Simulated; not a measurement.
Which method gave which barrier?

Saddle point of C3H8AlF, singlet (C₃H₈AlF ([CH3][CH2][Al]([CH3])[F]) → CH₄AlF ([CH3][AlH][F]) + C₂H₄ (C=C); bonds formed: Al1–H4; bonds broken: Al1–C2, C3–H4), PBE0-D4/def2-TZVP structure:

| atom | x (Å) | y (Å) | z (Å) |
| --- | --- | --- | --- |
| Al1 | -0.7185 | 0.3620 | 0.1524 |
| C2 | 0.8695 | -0.7836 | 0.9729 |
| C3 | 0.1623 | -1.7126 | 0.2111 |
| H4 | -1.1241 | -1.0036 | -0.7166 |
| C5 | -0.0582 | 1.8059 | -0.9737 |
| F6 | -1.8267 | 0.5894 | 1.3756 |
| H7 | 1.8090 | -0.3918 | 0.6040 |
| H8 | 0.6792 | -0.7180 | 2.0385 |
| H9 | 0.5517 | -2.0691 | -0.7350 |
| H10 | -0.5667 | -2.3667 | 0.6755 |
| H11 | -0.8743 | 2.2745 | -1.5293 |
| H12 | 0.6692 | 1.4330 | -1.6995 |
| H13 | 0.4277 | 2.5807 | -0.3757 |

Computed with an electronic-structure code (basis: def2-TZVPP, with def2-QZVPP for the basis limit); correlated methods freeze the cores. B3LYP uses VWN-RPA correlation. Extrapolation: Hartree–Fock as exp(−7.88 √X), correlation as X^−2.97. Four methods, as single points on the PBE0-D4 structures, gave these electronic barriers from the start structure: 137.9, 152.6, 161.8, 185.0 kJ/mol.

Task: The methods were, in alphabetical order, B3LYP-D4, CCSD(T), HF, PBE-D4. Which gave which? (Judge from chemistry; the calculation decides.)

Result: Computed: PBE-D4 137.9; B3LYP-D4 152.6; CCSD(T) 161.8; HF 185.0 kJ/mol. For comparison, CCSD(T) at an estimated basis limit (MP2 extrapolated from triple and quadruple zeta, plus CCSD(T) − MP2 in triple zeta) gives 161.9 kJ/mol.

The T1 diagnostic stays at or below 0.015.

Such eliminations are a main way in which metal alkyl precursors decompose in metal-organic vapour deposition.

Labels in which every atom is bracketed show which atoms are joined, not bond orders.

For scale, one of the runs: CCSD(T)/def2-TZVPP, 278 basis functions, launched by `dft run in.yaml --threads 8 --pin off --events-out ev --progress --plain --max-ram 19148MiB`. Time: 66 s of wall clock on 8 CPU threads of a Oxide Virtual Turin-like; the host was shared. Peak host memory: 7.9 GiB.
